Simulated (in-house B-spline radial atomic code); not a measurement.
Radial electron density of the astatine ion At⁸⁺, [Xe] 4f14 5d9. Level of theory: scalar-relativistic (X2C) B97-1, spin-polarised, spherical fractional occupations, Fermi nucleus of rms radius 5.53912 fm; calculated with an all-electron radial atomic-structure program (B-spline basis).

Caution: exact exchange at fractional occupations of open shells leaves self-interaction of up to several eV.

One-electron X2C: radii and densities carry no picture-change correction, so inner-shell <1/r> comes out high (for 1s by about 2 % at Z = 33, 5 % at 54, 10 % at 75, 30 % at 118) and <r> low.

Columns: r (bohr), 4πr²n(r) (electrons per bohr), bar.

```
0.000235    4.025 #
0.000289    5.291 #
0.000355     6.91 ##
0.000436    8.981 ##
0.000536    11.64 ###
0.000658    14.98 ####
0.000808     19.2 #####
0.000993    24.48 #######
 0.00122    30.99 ########
  0.0015    38.94 ###########
 0.00184     48.3 #############
 0.00226    59.24 ################
 0.00278    71.63 ###################
 0.00341    84.77 #######################
 0.00419    98.15 ###########################
 0.00515    110.5 ##############################
 0.00632    120.1 #################################
 0.00777    125.6 ##################################
 0.00954    125.6 ##################################
  0.0117    120.6 #################################
  0.0144    112.4 ##############################
  0.0177    105.9 #############################
  0.0217    106.8 #############################
  0.0267    118.9 ################################
  0.0328    139.4 ######################################
  0.0403    158.1 ###########################################
  0.0495    162.2 ############################################
  0.0608    148.2 ########################################
  0.0747    130.3 ###################################
  0.0917    129.4 ###################################
   0.113    146.4 ########################################
   0.138    152.8 #########################################
    0.17    127.9 ###################################
   0.209    95.23 ##########################
   0.257    91.15 #########################
   0.315    104.5 ############################
   0.387    96.82 ##########################
   0.475    65.33 ##################
   0.584    39.18 ###########
   0.717     30.4 ########
   0.881    26.27 #######
    1.08    18.17 #####
    1.33    8.844 ##
    1.63    3.031 #
    2.01   0.6535 
    2.46  0.08935 
    3.03 0.005819 
    3.72 0.0001738
```

On this grid the curve has 4 maxima, near 0.00954, 0.0495, 0.138, 0.315 bohr.

The 5p up radial function P(r) = rR(r), positive near the nucleus:

```json
{"r (bohr)": "0.000355", "P": "0.001273"}
{"r (bohr)": "0.000536", "P": "0.002215"}
{"r (bohr)": "0.000808", "P": "0.003901"}
{"r (bohr)": "0.00122", "P": "0.006993"}
{"r (bohr)": "0.00184", "P": "0.01269"}
{"r (bohr)": "0.00278", "P": "0.02325"}
{"r (bohr)": "0.00419", "P": "0.04242"}
{"r (bohr)": "0.00632", "P": "0.07636"}
{"r (bohr)": "0.00954", "P": "0.1329"}
{"r (bohr)": "0.0144", "P": "0.2165"}
{"r (bohr)": "0.0217", "P": "0.3128"}
{"r (bohr)": "0.0328", "P": "0.361"}
{"r (bohr)": "0.0495", "P": "0.238"}
{"r (bohr)": "0.0747", "P": "-0.1309"}
{"r (bohr)": "0.113", "P": "-0.4826"}
{"r (bohr)": "0.17", "P": "-0.2065"}
{"r (bohr)": "0.257", "P": "0.581"}
{"r (bohr)": "0.387", "P": "0.4576"}
{"r (bohr)": "0.584", "P": "-0.7723"}
{"r (bohr)": "0.881", "P": "-1.251"}
{"r (bohr)": "1.33", "P": "-0.597"}
{"r (bohr)": "2.01", "P": "-0.09387"}
{"r (bohr)": "3.03", "P": "-0.003491"}
```

Time and hardware: the calculation behind this needed 0.62 s of wall time on one thread (processor not recorded).
